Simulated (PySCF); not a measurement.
## [Ra(NH3)3]2+ relaxed at several levels

Computed with PySCF 2.14.0, def2-SVP on the ligands, density fitting, scalar-relativistic core potentials, no spin-orbit coupling, vacuum. Each row is relaxed at its own level from the same template. Distances are means of the shortest metal–ligand contacts, charges and spins Mulliken's; removal energies are rigid, with the ligand's formal charge and no counterpoise, so too large; for an anion taken off a cation in vacuum most of it is the attraction of opposite charges, and multiply charged cations can part far more cheaply with an electron moved from ligand to metal.

```tsv
level	basis on the metal	point group	M–NH3 (Å)	charge on M (e)	HOMO–LUMO gap (eV)	removal of one NH3 (eV)	unstable modes (below −25 cm⁻¹)
B3LYP	CRENBL with ECP78	C3h	2.944	1.50	7.42	1.66	3 (soft)
r2SCAN	CRENBL with ECP78	C3h	2.932	1.54	6.92	1.67	not given
```

Problem. What does the calculation give for PBE0, CRENBL with ECP78?

Solution. point group: C3h, M–NH3 (Å): 2.912, charge on M (e): 1.52, HOMO–LUMO gap (eV): 8.10, removal of one NH3 (eV): 1.69, unstable modes (below −25 cm⁻¹): 3 (soft).
```xyz
13

Ra    0.0000    0.0000    0.0000
N     2.9124   -0.0002    0.0000
H     3.3487   -0.4646    0.8044
H     3.3487   -0.4646   -0.8044
H     3.3477    0.9291    0.0000
N    -1.4560    2.5223    0.0000
H    -1.2720    3.1324    0.8044
H    -1.2720    3.1324   -0.8044
H    -2.4784    2.4346    0.0000
N    -1.4563   -2.5221    0.0000
H    -2.0767   -2.6678    0.8044
H    -2.0767   -2.6678   -0.8044
H    -0.8693   -3.3637    0.0000
```

Members with unstable modes aren't minima as they stand: saddle points kept by symmetry or, where the modes are soft, flat surfaces and noise. One start shape was tried for each, so a minimum needn't be the lowest isomer.

Cost: 11 timed runs behind this (inputs of 13 atoms) took 1.1 s to 2.2 min of wall time each (median 36 s), on 2 threads of Arm Neoverse N1 or Arm Neoverse V1. The hosts were shared, so the times are rough.
